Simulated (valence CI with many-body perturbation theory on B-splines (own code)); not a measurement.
Cf85+ in brief

Level of theory: relativistic CI+MBPT: three valence electrons over a frozen Dirac-Fock core [Ne], radial functions for each j: 11 s, 11 p, 9 d, 7 f, 5 g, 2 h, 1 i, with the one-electron correlation potential Σ1 (screened to all orders), the two-electron term Σ2, the three-electron term Σ3, Breit, model QED; selected single and double excitations, second order for the rest (own B-spline code, finite nucleus).

The last digits are not significant, and no measured levels were compared; by estimate large intervals hold to a few tenths of a per cent, small ones and those within an open d or f shell to about a per cent.

Levels are named by their leading jj configuration (3d3/2^4 stands for four electrons in 3d with j = 3/2), which in mixed levels can hold well under half, so a name can repeat and another be missing.

Rates and lifetimes use the calculated energies. Strong lines usually hold to 10 to 20 %, long lifetimes can be off by a factor of two.

(1) What is the ground level?

(2) Among levels below 4258.9 eV, which E1 lines absorb most strongly from the ground level?

(3) Where does the other parity begin?

(4) What is the ionisation energy?

(5) How well does LS coupling describe the low levels?

(6) What are the static dipole polarisabilities of the lowest levels?

Answers

(1) (3s^2 3p1/2) J=1/2, composition 100 % 3s2 3p 2P°, g = 0.628.

(2) to (3s^2 3d3/2) J=3/2 at 0.6873 nm, f = 0.846; to (3s 3p1/2 3p3/2) J=1/2 at 0.7064 nm, f = 0.313; to (3s 3p1/2 3p3/2) J=3/2 at 0.7152 nm, f = 0.0843.

(3) At (3s 3p1/2^2) J=1/2, 271.5 eV.

(4) 13659 eV; NIST lists 13660 ± 220 eV (theoretical).

(5) Among the lowest 20 levels the leading LS term, summed over configurations, holds 60 % on average. For single configurations the figures are 56 % in LS and 93 % in jj coupling. Terms mix most in the J = 3/2 level at 2072.7 eV, where the leading one holds 37 %.

(6) (3s^2 3p1/2) J=1/2 0.000591 bohr³, of which the core gives 1.18e-05.

Timing: the calculation behind this took 94 s (wall time) on one thread of Arm Neoverse V1. The host was shared, so the time is rough.
